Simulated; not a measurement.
Reactions of `[SiH3]CS`.

Gas-phase electronic energies from the program, PBE0-D4/def2-TZVP geometries. CCSD(T)/CBS adds triple-zeta CCSD(T) − MP2 to the extrapolated MP2 energy (def2 sets, frozen cores). This one scheme is used for every species. Functionals use def2-TZVPP. Elements past krypton have def2 core potentials. For Ga, Ge, Sb, Te outer-core shells are correlated without core-valence functions, which leaves a few kJ/mol of doubt a bond. Scalar relativity is left out up to krypton. One conformer a species, not always the lowest.

```tsv
reaction	PBE-D4 (kcal/mol)	CCSD(T)/CBS(def2) (kcal/mol)
`[SiH3]CS` + `N[SiH](Cl)Cl` → `[SiH3]N[SiH](Cl)Cl` + CH₃SH	-12.1	-14.1
`[SiH3]CS` + `OB(F)F` → `FB(F)O[SiH3]` + CH₃SH	-18.4	-21.8
`[SiH3]CS` + `CC(N)S` → `CC(S)N[SiH3]` + CH₃SH	-13.3	-14.1
`[SiH3]CS` + `CCOBF` → `CC[SiH2]CS` + `OBF`	-17.4	-18.0
`[SiH3]CS` + `C[CH](C)[SbH2]` → `SC[SiH2][SbH2]` + `CCC`	-17.9	-15.5
`[SiH3]CS` + NH₃ → `NCS` + SiH₄	16.5	17.7
`[SiH3]CS` + `[CH3][Ga]([F])[SH]` → `[CH3][Ga]([SiH3])[SH]` + `FCS`	31.1	36.7
`[SiH3]CS` + `O[SiH2]S` → `[SiH3]O[SiH2]S` + CH₃SH	-22.2	-25.7
`[SiH3]CS` + `COC(=S)[TeH]` → `COC([SiH3])=S` + `SC[TeH]`	7.0	5.2
`[SiH3]CS` + `N[CH2][GeH3]` → `[SiH3]N[CH2][GeH3]` + CH₃SH	-10.6	-11.8
```

Largest T1 diagnostic: 0.017, for `COC([SiH3])=S`.

Wall times of runs on species here: PBE0-D4/def2-TZVP vibrational analysis (22 runs), 7.5 s to 3.2 min each. They ran on 2 to 4 threads of various AMD EPYC, Arm Neoverse and Intel Xeon processors (where recorded). Some shared hosts; development build.
